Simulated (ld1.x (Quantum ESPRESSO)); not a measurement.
An odd input for ld1.x (Quantum ESPRESSO) 7.5 (mendelevium (Md))

Command:

```bash
ld1.x < Md.in > Md.out
```

Input:

```
&input
   title='Md', zed=101., rel=2, dft='PZ', iswitch=3,
   config='[Rn] 5f13 6d0 7s2 7p0', rel_dist='average',
   nld=7, rlderiv=3.25, eminld=-7.0, emaxld=5.0, deld=0.02
 /
 &inputp
   pseudotype=3, tm=.true., lloc=-2, rcloc=6.00,
   nlcc=.true.,
   which_augfun='PSQ', rmatch_augfun_nc=.true.,
   file_pseudopw='Md.UPF', file_wfcaegen='ae.wfc', file_wfcncgen='nc.wfc', file_beta='beta', file_chi='chi', file_wfcusgen='us.wfc'
 /
8
6S  1  0   2.00   0.00  1.85  2.15  0.0
7S  2  0   2.00   0.00  1.85  2.15  0.0
6P  2  1   6.00   0.00  2.55  2.70  0.0
7P  3  1   0.00   0.00  2.55  2.70  0.0
6D  3  2   0.00   0.00  2.30  3.00  0.0
6D  3  2   0.00   1.45  2.30  3.00  0.0
5F  4  3  13.00   0.00  1.00  1.10  0.0
5F  4  3   0.00   1.25  1.00  1.10  0.0
 &test
   configts(1)='5f13 6s2 6p6 6d0 7s2 7p0'
 /
```

Output (end):

```
 state nlj           6           2   2.5000000000000000       not converged
 state nlj           6           2   2.5000000000000000       not converged
     Computing logarithmic derivative in   3.24998

       Warning: n=1, l=0 expected 0 nodes, found 1
       Setting wfc to zero for this iteration
       (This warning will only be printed once per wavefunction)

       Warning: n=2, l=1 expected 0 nodes, found 1
       Setting wfc to zero for this iteration
       (This warning will only be printed once per wavefunction)

       Zero norm: self consistency problem; state:  3 (l=  0, j=0.5)
       Zero norm: self consistency problem; state:  3 (l=  0, j=0.5)
       Zero norm: self consistency problem; state:  4 (l=  1, j=0.5)
       Zero norm: self consistency problem; state:  3 (l=  0, j=0.5)
       Zero norm: self consistency problem; state:  4 (l=  1, j=0.5)
       Zero norm: self consistency problem; state:  3 (l=  0, j=0.5)
       Zero norm: self consistency problem; state:  4 (l=  1, j=0.5)

       Warning: n=4, l=3 expected 0 nodes, found 1
       Setting wfc to zero for this iteration
       (This warning will only be printed once per wavefunction)

       Zero norm: self consistency problem; state:  1 (l=  3, j=2.5)
       Zero norm: self consistency problem; state:  2 (l=  3, j=3.5)
       Zero norm: self consistency problem; state:  3 (l=  0, j=0.5)
       Zero norm: self consistency problem; state:  4 (l=  1, j=0.5)
       Zero norm: self consistency problem; state:  5 (l=  1, j=1.5)

       Warning: n=2, l=0 expected 1 nodes, found 2
       Setting wfc to zero for this iteration
       (This warning will only be printed once per wavefunction)

       Zero norm: self consistency problem; state:  8 (l=  0, j=0.5)
       Zero norm: self consistency problem; state:  3 (l=  0, j=0.5)
       Zero norm: self consistency problem; state:  4 (l=  1, j=0.5)
       Zero norm: self consistency problem; state:  5 (l=  1, j=1.5)

 %%%%%%%%%%%%%%%%%%%%%%%%%%%%%%%%%%%%%%%%%%%%%%%%%%%%%%%%%%%%%%%%%%%%%%%%%%%%%%
     Error in routine chargeps (1):
     negative rho
 %%%%%%%%%%%%%%%%%%%%%%%%%%%%%%%%%%%%%%%%%%%%%%%%%%%%%%%%%%%%%%%%%%%%%%%%%%%%%%

     stopping ...
```

**Question.** This input was made by a single change from one that runs to its end. What was changed?

**Answer.** The change: rcloc set to 6.00 bohr. The program stops in the test that follows the generation: "chargeps: negative rho".

Run times: of two timed runs behind this (1 unconverged or failed), the shorter lasted 1.7 s of wall time and the longer 7.2 s, on one thread (processor not recorded).
